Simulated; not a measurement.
**Two structures, one formula**

The two ends of one reaction step of CH$_{8}$AlNO, closed shell (PBE0-D4/def2-TZVP).

A:

```
12
angstrom
Al -0.3915 0.2639 0.3248
H 1.2402 -2.0820 0.3300
C -0.4472 0.0968 -1.6139
O -1.4881 -0.5215 1.3641
H 1.6181 -1.5141 0.6399
N 0.7696 1.3193 1.1379
H 0.4751 0.4572 -2.0777
H -1.2728 0.6748 -2.0407
H -0.5905 -0.9415 -1.9271
H -2.1739 -1.1097 1.0569
H 1.4582 1.8866 0.6731
H 0.8028 1.4704 2.1327
```

B:

Al1  (-0.108, -0.689, 0.118)
H2  (0.798, -2.007, 0.271)
C3  (-0.396, 0.026, -1.692)
O4  (-1.363, -0.468, 1.304)
H5  (1.883, 0.388, 1.440)
N6  (1.018, 0.745, 1.050)
H7  (0.539, 0.108, -2.258)
H8  (-0.868, 1.015, -1.686)
H9  (-1.052, -0.627, -2.277)
H10  (-2.090, -1.073, 1.430)
H11  (1.230, 1.559, 0.484)
H12  (0.409, 1.025, 1.816)
(Å)

Program: an electronic-structure code. Basis: def2-TZVPP. Cores are frozen in the correlated methods. B3LYP uses VWN-RPA correlation.

Which structure is lower at CCSD(T), and by how much? (Judge from chemistry; the value comes from the calculation.)

The calculation gives: B, by 37.4 kJ/mol (electronic energy, against the other). By their contacts, A is a complex of CH₆AlNO ([CH3][Al]([NH2])[OH]) + H₂ and B is CH₈AlNO ([CH3][AlH]([NH3])[OH]).

All methods give the same order:

```csv
method,E(B) − E(A) (kJ/mol)
SPW92,-50.5
PBE-D4,-34.2
BLYP-D4,-24.0
r2SCAN-D4,-35.2
B97M-V,-48.8
PBE0-D4,-41.8
B3LYP-D4,-31.4
r2SCAN0-D4,-40.6
BHLYP-D4,-40.0
CAM-B3LYP-D4,-36.7
wB97X-V,-39.5
wB97M-V,-35.8
B2PLYP,-31.8
PBE-QIDH,-42.6
RPA on PBE,-37.1
HF,-42.5
MP2,-31.6
CCSD,-38.8
CCSD(T),-37.4
```

T1 diagnostic: at most 0.011.

Labels in which every atom is bracketed show which atoms are joined, not bond orders.

For scale, one of the runs: CCSD(T)/def2-TZVPP, 247 basis functions, launched by `dft run in.yaml --threads 4 --pin off --events-out ev --progress --plain --max-ram 9574MiB`. Time: 30 s of wall clock on 4 CPU threads of an AMD EPYC 9R45; the host was shared. Peak host memory: 5.1 GiB.
